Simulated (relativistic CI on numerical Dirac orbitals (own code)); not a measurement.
Radial Dirac CI calculation of Dy20+.

Command:

```sh
python run_levels.py task.json out
```

Input:

```
atom Dy  Z=66  charge=20  electrons=46
nucleus A=164  rms_radius_fm=5.2218
hamiltonian dirac-coulomb  breit=off  qed=off  c_scale=1
orbitals kli  potential=per-configuration
slater_scale 1
correlation none
mixing on
grid step=0.0125 r_max=7.1
scf mixing=0.4 start=green max_iterations=150 tolerance=2e-08 node_fill=0.01
configurations
  [Kr] 4d10
  [Kr] 4d9 4f
end
```

Output:

```
SCF 1: [Kr] 4d10
 iter      energy (Ha)   residual   last orbital (Ha)
    1    -11859.652608   5.82e+00    -44.69173
    2    -11979.595321   2.92e+00    -33.44138
    3    -12017.653945   2.35e-01    -24.47014
    4    -12017.845776   1.27e-01    -24.90617
    5    -12017.909326   1.20e-02    -24.47825
    6    -12017.910743   7.48e-04    -24.45061
    7    -12017.910763   1.95e-04    -24.44573
    8    -12017.910752   2.33e-06    -24.44640
    9    -12017.910752   3.46e-06    -24.44640
   10    -12017.910752   5.99e-09    -24.44639
SCF 2: [Kr] 4d9 4f
 iter      energy (Ha)   residual   last orbital (Ha)
    1    -11851.978210   5.84e+00    -38.94888
    2    -11973.473079   2.93e+00    -27.27541
    3    -12011.663383   2.46e-01    -18.65118
    4    -12011.880208   1.41e-01    -19.06927
    5    -12011.962372   1.36e-02    -18.63950
    6    -12011.964146   5.35e-04    -18.60334
    7    -12011.964127   4.64e-04    -18.59943
    8    -12011.964099   2.72e-06    -18.60093
    9    -12011.964098   3.79e-06    -18.60092
   10    -12011.964099   8.02e-09    -18.60091
orbital energies (Ha): 3p3/2 -80.7200  3d3/2 -68.7504  3d5/2 -67.4148  4s -33.8178  4p1/2 -30.9895  4p3/2 -29.4493  4d3/2 -24.7523  4d5/2 -24.4464
configuration averages (Ha): Dirac-Coulomb, Breit, QED
  4d10                        -12017.910752    0.000000    0.000000
  4d9 4f                      -12011.964099    0.000000    0.000000
levels: no., configuration, term, J, E (cm-1), weight
   1 4d10                   1S   0                0.0  1.00
   2 4d9 4f                 3P*  0          1206045.6  1.00
   3 4d9 4f                 3P*  1          1216828.2  0.93
   4 4d9 4f                 3P*  2          1238171.9  0.76
   5 4d9 4f                 3H*  5          1251853.2  0.68
   6 4d9 4f                 3H*  6          1253522.6  1.00
   7 4d9 4f                 3F*  2          1268779.2  0.39
   8 4d9 4f                 3F*  3          1270036.0  0.56
   9 4d9 4f                 3G*  4          1274725.8  0.34
  10 4d9 4f                 3F*  4          1283464.4  0.64
  11 4d9 4f                 3G*  5          1295102.1  0.68
  12 4d9 4f                 3D*  1          1296695.8  0.93
  13 4d9 4f                 3D*  3          1301326.6  0.42
  14 4d9 4f                 1D*  2          1318510.4  0.47
lowest total energy -12017.910752 Ha
end: converged
```

Against the reference input this run has: QED terms off, node fill of the KLI weights 0.01, Breit term off. The reference run ends at -11998.639185 Ha with Breit and QED terms.

Run time about 0.089 s of CPU on one thread of Neoverse-V1 (shared host).
